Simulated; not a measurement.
Species: P IV. Configuration: [Ne] 3s1 3p1 (not the ground configuration). Calculated with a radial shooting solver on a logarithmic mesh with Libxc functionals: Dirac Kohn-Sham, PBE, spin-unpolarised, spherical densities, finite nucleus; open shells fill j = l - 1/2 first; Fermi nuclear charge, rms radius 3.1889 fm.

Normalised radial functions P(r) = r R(r) (large component), r in bohr:

```
   r/bohr * 1s1/2, o 2p1/2, + 3s1/2 (the largest magnitude, 2.79, reaches the edge; | marks zero, & curves that meet)
 0.008642                             o+      *
 0.009744                             o+       *
  0.01099                             o+        *
  0.01239                             o+         *
  0.01397                             o+          *
  0.01575                             o+            *
  0.01775                             o+             *
  0.02002                             o +             *
  0.02239                             o +               *
  0.02525                             |o+                *
  0.02846                             |o+                 *
  0.03209                             |o+                   *
  0.03618                             |o+                    *
   0.0408                             |o+                     *
    0.046                             | &                      *
  0.05186                             | &                       *
  0.05848                             | &                        *
  0.06593                             | +o                       *
  0.07434                             | +o                       *
  0.08315                             | + o                     *
  0.09375                             | +  o                   *
   0.1057                             |+    o                 *
   0.1192                             |+    o               *
   0.1344                             +      o            *
   0.1515                             +       o         *
   0.1708                            +|        o     *
   0.1926                           + |         o  *
   0.2172                          +  |         *o
   0.2448                          +  |       *   o
   0.2739                         +   |     *      o
   0.3088                         +   |   *        o
   0.3482                         +   |  *         o
   0.3925                         +   | *          o
   0.4426                         +   |*           o
    0.499                          +  *           o
   0.5626                           + *          o
   0.6344                             &         o
   0.7153                             *+      o
   0.8064                             *  +   o
   0.9093                             *    &
    1.017                             *   o +
    1.147                             *  o   +
    1.293                             * o     +
    1.458                             *o      +
    1.644                             *o      +
    1.853                             &      +
    2.089                             &     +
    2.356                             &    +
    2.656                             &   +
    2.995                             &  +
     3.35                             & +
    3.777                             &+
    4.258                             &
    4.801                             &
    5.413                             &
    6.104                             &
```

1s1/2: eigenvalue -2125.0 eV, 0 radial nodes, <r> = 0.104 bohr, 90 % of the charge inside 0.185 bohr. 2p1/2: eigenvalue -164.80 eV, 0 radial nodes, <r> = 0.481 bohr, 90 % of the charge inside 0.804 bohr. 3s1/2: eigenvalue -46.189 eV, 2 radial nodes at r = 0.138, 0.647 bohr, <r> = 1.67 bohr, 90 % of the charge inside 2.46 bohr.

The calculation behind this took 0.05 s (wall time) on one thread (processor not recorded).
